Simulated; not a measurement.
Consider the substitution at a C–B bond: `OBC(F)[SiH3]` + `N#CO` → `N#COC(F)[SiH3]` + `BO`.

Calculated with an electronic-structure code (gas phase, PBE0-D4/def2-TZVP geometries, no zero-point term in ΔE). CBS: MP2 limit from def2 TZ/QZ plus the TZ coupled-cluster correction, frozen cores. This one scheme is used for every species. Functionals use def2-TZVPP. One conformer a species, not always the lowest.

```tsv
species	ωB97M-V energy (Eh)
`OBC(F)[SiH3]`	-531.15982
`N#CO`	-168.66585
`N#COC(F)[SiH3]`	-597.89138
`BO`	-101.90653
```

**Question.** Work out ΔE.

**Answer.** ΔE = (-597.89138) + (-101.90653) − (-531.15982) − (-168.66585) = 0.02776 Eh = +72.9 kJ/mol. CCSD(T)/CBS gives +72.0 kJ/mol.

Largest T1 diagnostic among the species: 0.014.

In def2-TZVPP, CCSD(T) changes the Hartree–Fock value by +7.7 kJ/mol (the triples alone add −1.0 kJ/mol) and MP2 changes it by +10.3 kJ/mol.

Wall-clock times of runs on species here: CCSD(T)/def2-TZVPP single point (4 runs), 2.5 s to 4 min each. They ran on 2 to 4 threads of various AMD EPYC and Arm Neoverse processors (where recorded). Some shared hosts; development build.
